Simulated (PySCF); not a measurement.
Input of a run (PBE0-D3(BJ)/def2-SVP geometry optimisation, gas phase, def2 core potentials past Kr (PySCF 2.14.0)), started from GFN2-xTB:
```
{"job": {"xc": "PBE0", "basis": "def2-SVP", "d3": "d3bj", "grid": 1, "maxiter": 40, "shake": 0.03, "kind": "geom"}, "charge": 0, "multiplicity": 1}
Nb     0.256060    -0.070170    -1.427780
C     -1.196540    -0.110180     0.823990
C     -0.511590     1.095440     0.776220
C      1.032320     0.791560     0.721780
C      1.037610    -0.657840     0.697240
C     -0.282130    -1.155420     0.775570
H     -2.221980    -0.189230     0.943950
H     -0.811570     2.114120     0.910200
H      1.745620     1.492510     0.956700
H      1.954520    -1.201470     0.919570
H     -0.543150    -2.226310     0.929480
O      1.633000    -0.013010    -2.321200
Cl    -1.048610     1.756870    -2.354960
Cl    -1.063000    -1.670680    -2.307540
```

Output (energies in Eh, forces in Eh/bohr):
```
step   0  E = -1245.22486696  max force = 0.134850
step   1  E = -1245.25792973  max force = 0.030021
step   2  E = -1245.26390248  max force = 0.012590
step   3  E = -1245.26831243  max force = 0.016902
step   4  E = -1245.26959500  max force = 0.006692
step   5  E = -1245.26999337  max force = 0.003786
step   6  E = -1245.27031204  max force = 0.003717
step   7  E = -1245.27039586  max force = 0.002215
step   8  E = -1245.27042553  max force = 0.000790
step   9  E = -1245.27043815  max force = 0.000708
step  10  E = -1245.27044159  max force = 0.000481
step  11  E = -1245.27044490  max force = 0.000340
optimisation converged
```

Q: Summarise the run.

A: The energy falls by 1.240 eV over 12 energy and gradient evaluations, the largest force component goes from 0.1348 to 3.4e-04 Eh/bohr, and the atoms move by 0.158 Å rms after alignment. The bond that changes most is C3–C4 (both ends carbon bonded to 2 C, Nb and H), which shortens by 0.151 Å. Bonds longer at the end by more than 0.005 Å: 9 of 18; shorter: 8. Among the angles that change most is Nb1–C4–H9, from 131.5° to 115.6°. Among the dihedrals that turn most is H9–C4–C5–C6, from 159° to -178°. The energy never rose by more than 1e-6 Eh on the way. The first step brought 73 % of the lowering.

Q: What are the final bond lengths?

A: Nb1–C2 2.551 Å, Nb1–C3 2.491 Å, Nb1–C4 2.402 Å, Nb1–C5 2.403 Å, Nb1–C6 2.475 Å, Nb1–O12 1.691 Å, Nb1–Cl13 2.319 Å, Nb1–Cl14 2.318 Å, C2–C3 1.411 Å, C2–C6 1.416 Å, C2–H7 1.089 Å, C3–C4 1.424 Å, C3–H8 1.089 Å, C4–C5 1.415 Å, C4–H9 1.089 Å, C5–C6 1.421 Å, C5–H10 1.089 Å, C6–H11 1.089 Å. Numbering counts from 1 in the input's order; the species is NbCpOCl2, `[O]=[Nb+]1234([Cl])([Cl])<-[cH]5[cH]->1[cH]->2[cH-]->3[cH]->45`.

The run used 176 basis functions and 104 SCF cycles in all.

Stationary, but not proved a minimum.

Time and hardware: the PBE0-D3(BJ)/def2-SVP geometry optimisation behind this (14 atoms in its input) took 6.9 min of wall time on one thread of Arm Neoverse N1, with a peak memory of 0.78 GiB. The host was shared, so the time is rough.
